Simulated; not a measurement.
Reactions of CH6BNO (`CB(N)O`).

Computed with an electronic-structure code on PBE0-D4/def2-TZVP structures; ΔE is electronic, products minus reactants. CCSD(T)/CBS adds triple-zeta CCSD(T) − MP2 to the extrapolated MP2 energy (def2 sets, frozen cores). This one scheme is used for every species. Elements past krypton have def2 core potentials. For Sn outer-core shells are correlated without core-valence functions, which leaves a few kJ/mol of doubt a bond. One conformer a species, not always the lowest.

Problem. Order these by ΔE at CCSD(T)/CBS, lowest first. (Estimate.)
A. `CB(N)O` + H₂S → `CB(N)S` + H₂O
B. `CB(N)O` + `CC[CH2][SnH3]` → `CCB(C)O` + `N[CH2][SnH3]`
C. `CB(N)O` + `NCO[SiH2]Cl` → `NCB(N)O` + `CO[SiH2]Cl`
D. `CB(N)O` + CH₃OH → `CB(O)CO` + NH₃
E. `CB(N)O` + `CBCO` → `NB(O)CO` + `CBC`
F. `CB(N)O` + `BN[SiH2][SiH3]` → `BNB(C)N` + `O[SiH2][SiH3]`
G. `CB(N)O` + `O=C[SiH2]Cl` → `CB(N)[SiH2]Cl` + `O=CO`
H. `CB(N)O` + `CNP` → `CN(C)P` + `NBO`

Solution. F (-2.6 kJ/mol), E (+5.9 kJ/mol), C (+38.3 kJ/mol), A (+47.7 kJ/mol), H (+61.6 kJ/mol), G (+72.8 kJ/mol), D (+111.2 kJ/mol), B (+157.5 kJ/mol).

Largest T1 diagnostic: 0.016, for `O=CO`.

Wall-clock times of runs on species here (3 to 14 atoms): PBE0-D4/def2-TZVP relaxation (25 runs), 0.6 to 72 s each; PBE0-D4/def2-TZVP vibrational analysis (21 runs), 0.8 s to 3.1 min each. They ran on 2 to 4 threads of various AMD EPYC, Arm Neoverse and Intel Xeon processors (where recorded). Some hosts were shared, so the times are rough. The program was a development build.
